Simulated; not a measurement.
Results of a calculation; reference values are marked as such.
Excited configurations of the californium ion Cf+: one electron is placed in a higher orbital outside [Rn] 5f10. The ground configuration is [Rn] 5f10 7s1. Level of theory: scalar-relativistic Kohn-Sham, PBE, spin-polarised, spherical densities, finite nucleus; open shells are filled with parallel spins first (spin-orbit coupling, left out, can overturn this in heavy ions); Fermi nuclear charge, rms radius 5.84 fm (estimated from 0.836 A^(1/3) + 0.57 fm) (a radial shooting solver on a logarithmic mesh with Libxc functionals). Excitation = E - E(ground); binding = E(ion) - E, where the ion is the core of charge +2; n* = 2/sqrt(2 binding) in atomic units, and the quantum defect is n - n*.

| outer orbital | excitation (eV) | binding (eV) | n* | quantum defect | eigenvalue (eV) | <r> (bohr) |
|---|---|---|---|---|---|---|
| 6d | 2.899 | 9.698 | 2.369 | 3.631 | -6.247 | 3.087 |
| 6f | 8.980 | 3.617 | 3.879 | 2.121 | -2.615 | 8.548 |
| 7p | 4.362 | 8.234 | 2.571 | 4.429 | -6.293 | 4.842 |
| 7d | 7.843 | 4.753 | 3.384 | 3.616 | -3.634 | 7.647 |
| 7f | 10.153 | 2.443 | 4.720 | 2.280 | -1.870 | 14.62 |

The Delta-SCF ionisation energy is 12.596 eV (NIST Atomic Spectra Database: 12.0 eV, semi-empirical). Self-interaction in the functional shifts the binding energies and quantum defects, so they are the method's values and not measured ones. Open shells are spherical and high-spin; term and fine-structure splittings are not resolved. Spin-orbit splitting is averaged out at the scalar-relativistic level.

Time and hardware: 7 timed runs behind this took 0.3 to 0.39 s of wall time each (median 0.31 s), on one thread (processor not recorded).
